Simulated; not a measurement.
C6H18Mo⁻, that is MoMe6 with one electron more. The state is a doublet with charge -1. Geometry r2SCAN-D4/def2-SVP, that of the neutral singlet; atoms count from 1.

```xyz
25

Mo    0.0990   -0.0507    0.1969
C    -1.7909   -0.5641   -0.7728
H    -1.9421   -0.2026   -1.7973
H    -2.5580   -0.1154   -0.1160
H    -1.9124   -1.6600   -0.7506
C    -0.8210   -1.3987    1.5416
H    -1.8583   -1.1965    1.8445
H    -0.1631   -1.3018    2.4287
H    -0.7477   -2.4343    1.1690
C    -0.5420    1.7855   -0.7989
H    -1.0677    1.6792   -1.7557
H     0.4004    2.3381   -0.9656
H    -1.1672    2.3675   -0.1012
C     0.4897    1.4690    1.6145
H    -0.4485    1.7918    2.0971
H     1.0511    2.3557    1.2876
H     1.0928    0.9176    2.3637
C     0.6013   -0.3432   -1.9100
H     1.6227    0.0335   -2.0868
H    -0.0797    0.0916   -2.6519
H     0.6098   -1.4417   -2.0292
C     2.0224   -0.9282    0.2416
H     2.1911   -1.8415   -0.3466
H     2.1274   -1.1696    1.3184
H     2.7909   -0.1813   -0.0209
```

In the def2 sets Mo takes a core potential; there is no spin–orbit coupling. The highest occupied level of the charge -1 doublet lies above zero (up to 0.61 eV). By energy differences its removal costs 0.83 eV (vertical, to the charge 0 singlet, at PBE0-D4/def2-SVP); self-interaction error and the lack of diffuse functions both raise the level.

(1) Estimate the Mulliken populations from the PBE0/def2-SVP orbitals of the program.

(2) Where does the spin sit?

(3) And the Mayer bond orders between bonded heavy atoms (over 0.3)?

Results:

(1) 
```
atom  charge (e)  spin (α − β)  d electrons
 Mo1        0.14          1.08         4.64
  C2       -0.23         -0.02            –
  H3        0.01          0.00            –
  H4        0.02          0.00            –
  H5        0.01          0.00            –
  C6       -0.30         -0.03            –
  H7        0.02          0.00            –
  H8        0.04          0.02            –
  H9        0.04          0.00            –
 C10       -0.23         -0.02            –
 H11        0.01          0.00            –
 H12        0.02          0.00            –
 H13        0.01          0.00            –
 C14       -0.29         -0.03            –
 H15        0.04          0.00            –
 H16        0.02          0.00            –
 H17        0.04          0.02            –
 C18       -0.23         -0.02            –
 H19        0.01          0.00            –
 H20        0.01          0.00            –
 H21        0.02          0.00            –
 C22       -0.29         -0.04            –
 H23        0.02          0.00            –
 H24        0.04          0.02            –
 H25        0.04          0.00            –
```
Mulliken values and Mayer orders depend strongly on the basis.

(2) Summed by element: Mo 1.08, C -0.16, H 0.08, of 1 unpaired in all. Largest on single atoms: Mo1 1.08, C22 -0.04, C6 -0.03.

(3) Mo1–C2 0.90 (2.19 Å); Mo1–C6 0.97 (2.11 Å); Mo1–C10 0.90 (2.18 Å); Mo1–C14 0.97 (2.11 Å); Mo1–C18 0.90 (2.19 Å); Mo1–C22 0.97 (2.11 Å).
